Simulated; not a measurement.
Reactions of F$_{3}$H$_{2}$NSi, SMILES `N[Si](F)(F)F`.

Program: an electronic-structure code. Geometries: PBE0-D4/def2-TZVP. ΔE: electronic, gas phase. CCSD(T)/CBS adds triple-zeta CCSD(T) − MP2 to the extrapolated MP2 energy (def2 sets, frozen cores). Small cases extrapolate CCSD(T) itself. Functionals use def2-TZVPP. Open shells (•) are unrestricted, without spin–orbit coupling. Spin–orbit coupling would lower the free atoms: a little for F, Si. Each species was taken in one conformer, which may not be the lowest.

| reaction | PBE0-D4 (kJ/mol) | r2SCAN-D4 (kJ/mol) | MP2/CBS(def2) (kJ/mol) | CCSD/CBS(def2) (kJ/mol) |
| --- | --- | --- | --- | --- |
| `N[Si](F)(F)F` + `BB[SiH2]C` → `C[SiH2][Si](F)(F)F` + `BBN` | -55 | -45 | -49 | -47 |
| `N[Si](F)(F)F` + `O[Si](Cl)(Cl)Cl` → `F[Si](F)(F)O[Si](Cl)(Cl)Cl` + NH₃ | -47 | -49 | -51 | -53 |
| `N[Si](F)(F)F` + CH₃NH₂ → `CN[Si](F)(F)F` + NH₃ | -3 | -2 | -4 | -3 |
| `N[Si](F)(F)F` + `F[SiH](Cl)C[SiH3]` → `N[Si](F)(F)[SiH3]` + `FC[SiH](F)Cl` | 275 | 288 | 315 | 299 |
| `N[Si](F)(F)F` + CH₃OH → `CO[Si](N)(F)F` + H–F | 34 | 38 | 32 | 35 |
| `N[Si](F)(F)F` + `N[SiH2]CBS` → `N[SiH2]C[Si](N)(F)F` + `FBS` | 18 | 21 | 30 | 28 |
| `N[Si](F)(F)F` → 3 F• + 2 H• + N• + Si• | 2921 | 2958 | 3102 | 2939 |
| `N[Si](F)(F)F` + `N=C=O` → `O=C=N[Si](F)(F)F` + NH₃ | -24 | -24 | -26 | -26 |
| `N[Si](F)(F)F` + H₂ → `N[SiH](F)F` + H–F | 128 | 144 | 136 | 136 |
| `N[Si](F)(F)F` + `O=C=[N][Al]([F])[F]` → `O=C=N[Si](F)(F)F` + `[NH2][Al]([F])[F]` | 19 | 19 | 19 | 20 |

(1) Give the CCSD(T)/CBS values in the same order. (Estimate.)

Largest T1 diagnostic: 0.018, for `N=C=O`.

Extrapolated directly: `N[Si](F)(F)F` → 3 F• + 2 H• + N• + Si•; `N[Si](F)(F)F` + H₂ → `N[SiH](F)F` + H–F.

## Answers

(1) Computed: -49, -52, -4, 297, 33, 26, 2992, -25, 136, 19 kJ/mol.

Wall times of runs on species here (2 to 15 atoms): PBE0-D4/def2-TZVPP single point (24 runs), 0.05 to 6 s each on 2 to 4 threads, plus one NVIDIA H100 GPU for 2 of the runs; PBE0-D4/def2-TZVP vibrational analysis (20 runs), 0.15 s to 4.8 min each on 2 to 4 threads, plus one NVIDIA H100 GPU for one of the runs. They ran on various AMD EPYC and Arm Neoverse processors (where recorded). Some hosts and some GPUs were shared, so the times are rough. The program was a development build.
